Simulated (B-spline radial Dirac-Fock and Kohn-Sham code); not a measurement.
Relativistic shifts of the levels of Th⁵⁺

System: Th⁵⁺ in the configuration 1s2 2s2 2p6 3s2 3p6 3d10 4s2 4p6 4d10 4f14 5s2 5p6 5d10 6s2 6p5.

Both columns are ΔSCF binding energies of the configuration average from a radial atomic solver: non-relativistic Hartree-Fock with a point nucleus, and Dirac-Fock with a finite nucleus and the Coulomb interaction alone, averaged over the two j levels with weights 2j+1.

| shell | Hartree-Fock (eV) | Dirac-Fock (eV) | shift (eV) | shift (%) |
| --- | --- | --- | --- | --- |
| 1s | 96598.5 | 110383.2 | +13784.72 | +14.27 |
| 2s | 16846.8 | 20630.1 | +3783.30 | +22.46 |
| 2p | 16261.3 | 17557.1 | +1295.85 | +7.97 |
| 3s | 4304.2 | 5270.3 | +966.12 | +22.45 |
| 3p | 4020.0 | 4387.4 | +367.35 | +9.14 |
| 3d | 3495.0 | 3462.8 | -32.14 | -0.92 |
| 4s | 1143.5 | 1399.9 | +256.36 | +22.42 |
| 4p | 1012.4 | 1103.3 | +90.88 | +8.98 |
| 4d | 770.4 | 755.9 | -14.55 | -1.89 |
| 4f | 434.7 | 398.0 | -36.69 | -8.44 |
| 5s | 300.2 | 357.6 | +57.41 | +19.12 |
| 5d | 155.6 | 147.9 | -7.64 | -4.91 |
| 6s | 87.70 | 99.45 | +11.74 | +13.39 |
| 6p | 70.57 | 72.87 | +2.30 | +3.25 |

Relativity binds 1s, 2s, 2p, 3s, 3p, 4s, 4p, 5s, 6s, 6p more strongly, among those listed most of all 2s in relative terms, and 3d, 4d, 4f, 5d more weakly, because the contracted s and p shells screen the nucleus better.

Values without a named source are computed, but for edge energies of neutral atoms, which are taken from tables.
